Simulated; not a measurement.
Results of a calculation; reference values are marked as such.
Ra+, configuration [Rn] 5f1 (not the ground configuration). Level of theory: Dirac Kohn-Sham, PBE, spin-unpolarised, spherical densities, finite nucleus; open shells fill j = l - 1/2 first; Fermi nuclear charge, rms radius 5.7211 fm (a radial shooting solver on a logarithmic mesh with Libxc functionals).

Unscreened Slater integrals over Kohn-Sham orbitals (eV). Large and small components are both included. Empty in this configuration: 5f7/2.

| integral | value |
|---|---|
| F0(5f5/2,5f5/2) | 5.5373 |
| F2(5f5/2,5f5/2) | 2.1046 |
| F4(5f5/2,5f5/2) | 1.2496 |
| F0(5f5/2,6p3/2) | 7.4829 |
| F2(5f5/2,6p3/2) | 2.9790 |
| G2(5f5/2,6p3/2) | 2.3546 |
| G4(5f5/2,6p3/2) | 1.5939 |
| F0(5f5/2,6p1/2) | 7.8089 |
| G2(5f5/2,6p1/2) | 2.4328 |
| F0(5f5/2,6s1/2) | 8.1260 |
| G3(5f5/2,6s1/2) | 1.9557 |
| F0(5f5/2,5f7/2) | 5.1210 |
| F2(5f5/2,5f7/2) | 1.9302 |
| F4(5f5/2,5f7/2) | 1.1443 |
| G2(5f5/2,5f7/2) | 1.9264 |
| G4(5f5/2,5f7/2) | 1.1433 |
| G6(5f5/2,5f7/2) | 0.80707 |
| F0(6p3/2,6p3/2) | 11.273 |
| F2(6p3/2,6p3/2) | 6.1479 |
| F0(6p3/2,6p1/2) | 11.921 |
| G2(6p3/2,6p1/2) | 6.2154 |
| F0(6p3/2,6s1/2) | 12.517 |
| G1(6p3/2,6s1/2) | 7.4171 |
| F0(6p3/2,5f7/2) | 6.7367 |
| F2(6p3/2,5f7/2) | 2.5152 |
| G2(6p3/2,5f7/2) | 1.9496 |
| G4(6p3/2,5f7/2) | 1.3135 |
| F0(6p1/2,6p1/2) | 12.747 |
| F0(6p1/2,6s1/2) | 13.531 |
| G1(6p1/2,6s1/2) | 9.1962 |
| F0(6p1/2,5f7/2) | 6.9893 |
| G4(6p1/2,5f7/2) | 1.3296 |
| F0(6s1/2,6s1/2) | 14.526 |
| F0(6s1/2,5f7/2) | 7.2330 |
| G3(6s1/2,5f7/2) | 1.5573 |
| F0(5f7/2,5f7/2) | 4.7716 |
| F2(5f7/2,5f7/2) | 1.8083 |
| F4(5f7/2,5f7/2) | 1.0742 |
| F6(5f7/2,5f7/2) | 0.75879 |

Cost: the run behind this took 0.27 s of wall time on one thread (processor not recorded).
